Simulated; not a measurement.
Species: Eu XLII. Configuration: [Ar] 3d3.75 4p0.25 (fractional occupations, a model configuration).

Calculated with a radial shooting solver on a logarithmic mesh with Libxc functionals: Dirac Kohn-Sham, LDA (Slater exchange, Perdew-Wang correlation), spin-unpolarised, spherical densities, finite nucleus; open shells fill j = l - 1/2 first; Fermi nuclear charge, rms radius 5.1115 fm.

Energy parts (eV):
| part | energy |
|---|---|
| total | -258848.37 |
| kinetic | 284240.66 |
| electron-nucleus | -581959.32 |
| Hartree | 43117.71 |
| exchange-correlation | -4247.42 |

Orbitals (lengths in bohr, moments of r in powers of bohr):
orbital  occ.  eigenvalue (eV)      <r^4>
1s1/2       2        -50522.12  1.228e-06
2s1/2       2        -10124.93  0.0001895
2p1/2       2        -9739.737  0.0001170
2p3/2       4        -9085.223  0.0001513
3s1/2       2        -3672.858   0.005964
3p1/2       2        -3519.562   0.005209
3p3/2       4        -3365.660   0.006188
3d3/2    3.75        -3124.544   0.003970
3d5/2       0        -3088.985   0.004185
4s1/2       0        -1858.710    0.07527
4p1/2    0.25        -1793.429    0.07336
4p3/2       0        -1738.143    0.08308
4d3/2       0        -1639.423    0.07333
4d5/2       0        -1626.508    0.07591
4f5/2       0        -1528.358    0.04896
4f7/2       0        -1524.080    0.04972
5p1/2       0        -1089.880     0.5329
5p3/2       0        -1063.700     0.5872

The highest occupied level is 4p1/2 at -1793.4 eV. The configuration is held as typed, so some empty levels lie below it. The electron density at the nucleus is 5.757e+05 e/bohr^3. The density falls to 0.001 e/bohr^3 at r = 0.91 bohr. Summed over all electrons, <r^2> = 0.8096 bohr^2, which gives a Langevin (diamagnetic) susceptibility term of -0.641 x 10^-6 cm^3/mol.

The calculation behind this took 0.12 s (wall time) on one thread (processor not recorded).
